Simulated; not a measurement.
Reaction (cleavage of the B–Si bond): `FB[Si](F)(F)F` + `N[CH2][SnH3]` → `FBN[CH2][SnH3]` + `F[SiH](F)F`

Computed with an electronic-structure code on PBE0-D4/def2-TZVP structures; ΔE is electronic, products minus reactants. CBS: MP2 limit from def2 TZ/QZ plus the TZ coupled-cluster correction, frozen cores. Elements past krypton have def2 core potentials. For Sn outer-core shells are correlated without core-valence functions, which leaves a few kJ/mol of doubt a bond. Each species was taken in one conformer, which may not be the lowest.

`FB[Si](F)(F)F`:

```xyz
7

F     0.754   -1.646    1.230
B     0.425   -0.382    1.083
Si   -0.282    0.266   -0.708
F     0.649    1.405   -1.290
F    -1.729    0.882   -0.541
F    -0.377   -0.868   -1.802
H     0.560    0.342    2.028
```

`N[CH2][SnH3]`:

Z-matrix (Å, degrees):
```
C
Sn 1 2.157
N 1 1.455 2 109.3
H 1 1.099 2 109.2 3 127.2
H 1 1.093 2 106.3 3 -117.6
H 2 1.706 1 110.5 3 70.9
H 2 1.712 1 108.1 3 -48.5
H 2 1.712 1 110.9 3 -167.7
H 3 1.013 1 111.2 2 -175.6
H 3 1.012 1 111.2 2 65.2
```

`FBN[CH2][SnH3]`:

```xyz
12

F     0.086   -1.207    2.397
B     0.008   -1.805    1.201
N     0.357   -1.093    0.058
C     0.797    0.283    0.002
Sn   -0.673    1.587   -0.918
H    -0.359   -2.942    1.137
H     0.274   -1.557   -0.832
H     1.741    0.373   -0.543
H     0.972    0.639    1.016
H    -0.050    3.163   -1.142
H    -1.084    0.918   -2.439
H    -2.068    1.642    0.063
```

`F[SiH](F)F`:

Z-matrix (Å, degrees):
```
Si
F 1 1.573
F 1 1.573 2 108.3
F 1 1.573 2 108.3 3 117.1
H 1 1.461 2 110.7 3 -121.4
```

| species | CCSD/CBS(def2) energy (Eh) |
| --- | --- |
| `FB[Si](F)(F)F` | -713.85519 |
| `N[CH2][SnH3]` | -310.92691 |
| `FBN[CH2][SnH3]` | -435.60820 |
| `F[SiH](F)F` | -589.24345 |

Q: Work out ΔE.

A: ΔE = (-435.60820) + (-589.24345) − (-713.85519) − (-310.92691) = -0.06955 Eh = -182.6 kJ/mol. CCSD(T)/CBS gives -183.2 kJ/mol.

Largest T1 diagnostic among the species: 0.013.

From BLYP to BHLYP (50 % exact exchange), in def2-TZVPP and without D4, ΔE moves by −9.6 kJ/mol. At CCSD(T), def2-SVP lies −13.6 kJ/mol from the extrapolated value and def2-TZVPP −0.6 kJ/mol. Leaving LDA and LC-ωPBE aside and taking each functional with its dispersion term where it has one, the values, not all of them listed here, spread over 16.9 kJ/mol, from r2SCAN0-D4 to revPBE-D4. LDA lies −17.4 kJ/mol from PBE without D4.

Wall times of runs on species here (5 to 12 atoms): revPBE-D4/def2-TZVPP single point (4 runs), 1.1 to 2.5 s each; PBE0-D4/def2-TZVPP single point (4 runs), 1.4 to 6.5 s each; LC-wPBE/def2-TZVPP single point (3 runs), 1.5 to 3.8 s each; r2SCAN0-D4/def2-TZVPP single point (4 runs), 2.9 to 6 s each; PBE0-D4/def2-TZVP relaxation (4 runs), 9.5 to 98 s each; CCSD(T)/def2-TZVPP single point (4 runs), 25 s to 12 min each. They ran on 2 to 4 threads of Arm Neoverse N1 or Arm Neoverse V2 (where recorded). Some hosts were shared, so the times are rough. The program was a development build.
